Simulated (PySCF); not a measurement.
C₃ (SMILES [C]=C=[C]), singlet, at a GFN2-xTB geometry.

Input for PySCF:
```python
from pyscf import gto, scf, mp

mol = gto.Mole()
mol.atom = '''
    C    -1.286328    0.059186    0.015179
    C     0.000599    0.009603    0.008092
    C     1.285729   -0.068790   -0.023272
'''
mol.basis = 'def2-svp'
mol.charge = 0
mol.spin = 0
mol.verbose = 4
mol.build()

mf = scf.RHF(mol)
mf.kernel()

pt = mp.MP2(mf, frozen=3)
pt.kernel()
print('E(MP2) = %.10f' % pt.e_tot)
```

Predict the number of basis functions from MP2/def2-SVP in PySCF.

42

Predict the nuclear repulsion energy from MP2/def2-SVP.

36.9803 Eh

Predict the SCF-reference dipole moment from MP2/def2-SVP.

0.01 D. This comes only from the slight bend left in the geometry: exactly linear, symmetric C₃ has no dipole moment.

Give the SCF-reference Mulliken (on the basis functions themselves) charges in atom order at the level MP2/def2-SVP.

C1 0.16, C2 -0.31, C3 0.16
